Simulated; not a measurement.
Reactions of CH6FGeN, SMILES `C[NH][GeH2][F]`.

Computed with an electronic-structure code on PBE0-D4/def2-TZVP structures; ΔE is electronic, products minus reactants. CCSD(T)/CBS is the MP2 limit (def2-TZVPP, def2-QZVPP) plus CCSD(T) − MP2 in def2-TZVPP, frozen cores. This one scheme is used for every species, atoms too. Open shells (•) are unrestricted, without spin–orbit coupling. Spin–orbit coupling would lower the free atoms: a little for C, F; clearly for Ge. Bonds to Ge are less sure, by a few kJ/mol each and by 10 to 20 or more in all where they break to atoms, as the def2 sets lack core-valence functions. Scalar relativity is left out up to krypton. Each species was taken in one conformer, which may not be the lowest.

Question: Order these by ΔE at CCSD(T)/CBS, lowest first. (An estimate is asked.)
A. `C[NH][GeH2][F]` → `[F][GeH2]`• + `C[NH]`•
B. `C[NH][GeH2][F]` → C• + F• + Ge• + 6 H• + N•
C. `C[NH][GeH2][F]` + H₂O → `C[NH][GeH2][OH]` + H–F
D. `C[NH][GeH2][F]` + HCl → `[F][GeH2][Cl]` + CH₃NH₂
E. `C[NH][GeH2][F]` + HCl → `C[NH][GeH2][Cl]` + H–F
F. `C[NH][GeH2][F]` + SiH₄ → `C[NH][GeH2][SiH3]` + H–F
G. `C[NH][GeH2][F]` → `N[CH](F)[GeH3]`
H. `C[NH][GeH2][F]` + H–F → `[F][GeH2][F]` + CH₃NH₂

Answer: D (-0.50 eV), H (-0.39 eV), E (-0.16 eV), C (+0.39 eV), F (+0.66 eV), G (+1.60 eV), A (+4.04 eV), B (+35.25 eV).

Largest T1 diagnostic: 0.014, for `[F][GeH2]`•.

Wall-clock times of runs on species here (2 to 10 atoms): CCSD(T)/def2-QZVPP single point (4 runs), 0.75 to 12 s each on 2 threads; PBE0-D4/def2-TZVP vibrational analysis (11 runs), 0.8 s to 1.9 min each on 2 to 4 threads. They ran on Arm Neoverse V1 or Intel Xeon at 2.8 GHz (where recorded). Some hosts were shared, and the program was a development build.
